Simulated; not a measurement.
Species: Ra IV. Configuration: [Hg] 6p5.

All-electron calculation, Dirac Kohn-Sham, BLYP, spin-unpolarised, spherical densities, finite nucleus; open shells fill j = l - 1/2 first; Fermi nuclear charge, rms radius 5.7211 fm. Program: a radial shooting solver on a logarithmic mesh with Libxc functionals.

Energy parts (eV):
| part | energy |
|---|---|
| total | -681323.79 |
| kinetic | 815273.03 |
| electron-nucleus | -1739631.47 |
| Hartree | 255063.27 |
| exchange-correlation | -12028.63 |

Orbitals (lengths in bohr, moments of r in powers of bohr):
[
 {"orbital": "1s1/2", "occ.": "2", "eigenvalue (eV)": "-103933.3", "<r>": "0.01457"},
 {"orbital": "2s1/2", "occ.": "2", "eigenvalue (eV)": "-19102.58", "<r>": "0.06046"},
 {"orbital": "2p1/2", "occ.": "2", "eigenvalue (eV)": "-18408.59", "<r>": "0.04921"},
 {"orbital": "2p3/2", "occ.": "4", "eigenvalue (eV)": "-15332.83", "<r>": "0.05889"},
 {"orbital": "3s1/2", "occ.": "2", "eigenvalue (eV)": "-4755.505", "<r>": "0.1572"},
 {"orbital": "3p1/2", "occ.": "2", "eigenvalue (eV)": "-4437.199", "<r>": "0.1480"},
 {"orbital": "3p3/2", "occ.": "4", "eigenvalue (eV)": "-3737.118", "<r>": "0.1655"},
 {"orbital": "3d3/2", "occ.": "4", "eigenvalue (eV)": "-3219.256", "<r>": "0.1431"},
 {"orbital": "3d5/2", "occ.": "6", "eigenvalue (eV)": "-3074.047", "<r>": "0.1484"},
 {"orbital": "4s1/2", "occ.": "2", "eigenvalue (eV)": "-1184.218", "<r>": "0.3438"},
 {"orbital": "4p1/2", "occ.": "2", "eigenvalue (eV)": "-1042.255", "<r>": "0.3429"},
 {"orbital": "4p3/2", "occ.": "4", "eigenvalue (eV)": "-864.0010", "<r>": "0.3786"},
 {"orbital": "4d3/2", "occ.": "4", "eigenvalue (eV)": "-634.0435", "<r>": "0.3779"},
 {"orbital": "4d5/2", "occ.": "6", "eigenvalue (eV)": "-600.9283", "<r>": "0.3889"},
 {"orbital": "4f5/2", "occ.": "6", "eigenvalue (eV)": "-299.8884", "<r>": "0.3850"},
 {"orbital": "4f7/2", "occ.": "8", "eigenvalue (eV)": "-291.6550", "<r>": "0.3906"},
 {"orbital": "5s1/2", "occ.": "2", "eigenvalue (eV)": "-265.0442", "<r>": "0.7323"},
 {"orbital": "5p1/2", "occ.": "2", "eigenvalue (eV)": "-212.1299", "<r>": "0.7677"},
 {"orbital": "5p3/2", "occ.": "4", "eigenvalue (eV)": "-172.9386", "<r>": "0.8490"},
 {"orbital": "5d3/2", "occ.": "4", "eigenvalue (eV)": "-95.9235", "<r>": "0.9773"},
 {"orbital": "5d5/2", "occ.": "6", "eigenvalue (eV)": "-90.3476", "<r>": "1.008"},
 {"orbital": "6s1/2", "occ.": "2", "eigenvalue (eV)": "-57.7061", "<r>": "1.650"},
 {"orbital": "6p1/2", "occ.": "2", "eigenvalue (eV)": "-43.2268", "<r>": "1.853"},
 {"orbital": "6p3/2", "occ.": "3", "eigenvalue (eV)": "-37.0078", "<r>": "2.067"}
]

The highest occupied level is 6p3/2 at -37.008 eV. The electron density at the nucleus is 4.436e+06 e/bohr^3. Summed over all electrons, <r^2> = 51.07 bohr^2, which gives a Langevin (diamagnetic) susceptibility term of -40.4 x 10^-6 cm^3/mol. For comparison, the ionisation energy in NIST's Atomic Spectra Database is 41 eV (theoretical). In exact Kohn-Sham theory the highest level is minus the ionisation energy, but local and semilocal functionals leave it too shallow, through self-interaction and a potential that decays too fast; potentials with the right tail come closer.

Beside tabulated values, note that spin-unpolarised runs miss the spin-polarisation part of the exchange energy of open shells.

The calculation behind this took 0.26 s on one thread (processor not recorded).
